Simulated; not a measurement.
Species: the krypton ion Kr4+. Configuration: [Ar] 3d10 4s2 4p1.75 4f0.25 (fractional occupations, a model configuration).

Calculated with a radial shooting solver on a logarithmic mesh with Libxc functionals: Dirac Kohn-Sham, exchange-only B88, spin-unpolarised, spherical densities, point nucleus; open shells fill j = l - 1/2 first.

Energy parts (eV):
part                   energy
total              -75766.737
kinetic             77856.957
electron-nucleus  -181308.305
Hartree             30232.872
exchange            -2548.261

Orbitals (lengths in bohr, moments of r in powers of bohr):
| orbital | occ. | eigenvalue (eV) | <r> |
|---|---|---|---|
| 1s1/2 | 2 | -14215.64 | 0.04148 |
| 2s1/2 | 2 | -1921.751 | 0.1832 |
| 2p1/2 | 2 | -1742.674 | 0.1573 |
| 2p3/2 | 4 | -1688.781 | 0.1613 |
| 3s1/2 | 2 | -320.5762 | 0.5297 |
| 3p1/2 | 2 | -257.3027 | 0.5326 |
| 3p3/2 | 4 | -249.3492 | 0.5430 |
| 3d3/2 | 4 | -138.9311 | 0.5497 |
| 3d5/2 | 6 | -137.6150 | 0.5535 |
| 4s1/2 | 2 | -73.0739 | 1.426 |
| 4p1/2 | 1.75 | -57.2246 | 1.579 |
| 4p3/2 | 0 | -56.2223 | 1.603 |
| 4d3/2 | 0 | -33.4881 | 2.102 |
| 4d5/2 | 0 | -33.3760 | 2.109 |
| 5s1/2 | 0 | -29.0083 | 3.109 |
| 5p1/2 | 0 | -24.2061 | 3.488 |
| 5p3/2 | 0 | -23.9453 | 3.526 |
| 4f5/2 | 0.25 | -17.5021 | 3.402 |
| 4f7/2 | 0 | -17.5006 | 3.403 |
| 5f5/2 | 0 | -10.7577 | 6.352 |
| 5f7/2 | 0 | -10.7568 | 6.352 |

The highest occupied level is 4f5/2 at -17.502 eV. The configuration is held as typed, so some empty levels lie below it. The density falls to 0.001 e/bohr^3 at r = 3.27 bohr.

Run time: the calculation behind this took 0.12 s of wall time on one thread (processor not recorded).
